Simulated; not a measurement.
Reaction (cleavage of the Ga–Al bond): `CO[CH2][AlH][GaH2]` + `CCN` → `CC[NH][GaH2]` + `CO[CH2][AlH2]`

Gas-phase electronic energies from the program, PBE0-D4/def2-TZVP geometries. CBS: MP2 limit from def2 TZ/QZ plus the TZ coupled-cluster correction, frozen cores. DFT in def2-TZVPP. B3LYP here is the variant with VWN-RPA as its local correlation; programs differ in this. For Ga outer-core shells are correlated without core-valence functions, which leaves a few kJ/mol of doubt a bond. Scalar relativity is left out up to krypton. One conformer a species, not always the lowest. Close contacts that the SMILES don't draw, and that count in the energies: Ga···O 2.22 Å in `CO[CH2][AlH][GaH2]`.

| level | ΔE (kJ/mol) | difference from CCSD(T)/CBS |
| --- | --- | --- |
| BLYP-D4 | -16.5 | -3.4 |
| B3LYP-D4 | -13.9 | -0.8 |
| r2SCANh-D4 | -6.7 | 6.4 |
| B2PLYP | -19.0 | -5.9 |
| BLYP | -22.4 | -9.3 |
| B3LYP | -19.0 | -5.9 |
| CCSD(T)/def2-TZVPP | -10.6 | 2.5 |
| HF/def2-QZVPP | -28.0 | -14.9 |
| SCS-MP2/def2-QZVPP | -23.3 | -10.2 |
| CCSD/CBS(def2) | -14.7 | -1.6 |
| CCSD(T)/CBS | -13.1 | 0 |

Largest T1 diagnostic among the species: 0.014.

In def2-TZVPP, CCSD(T) changes the Hartree–Fock value by +15.0 kJ/mol (the triples alone add +1.5 kJ/mol) and MP2 changes it by +7.3 kJ/mol. From BLYP to BHLYP (50 % exact exchange), in def2-TZVPP and without D4, ΔE moves by +4.6 kJ/mol. Leaving LDA and LC-ωPBE aside and taking each functional with its dispersion term where it has one, the values spread over 17.6 kJ/mol, from B2PLYP to PBE0-D4. LDA lies +7.4 kJ/mol from PBE without D4.

CCSD(T)/CBS has its own doubt, a few kJ/mol and more with outer-core shells, so smaller differences from it don't rank the levels.

Wall-clock times of runs on species here (10 to 13 atoms): BLYP-D4/def2-TZVPP single point (4 runs), 0.95 to 4 s each on 2 to 4 threads, plus one NVIDIA H100 GPU for one of the runs; PBE0-D4/def2-TZVP vibrational analysis (4 runs), 47 s to 5.7 min each on 2 to 4 threads, plus one NVIDIA H100 GPU for one of the runs. They ran on various AMD EPYC, Arm Neoverse and Intel Xeon processors (where recorded). Some hosts and some GPUs were shared with other jobs. The program was a development build.
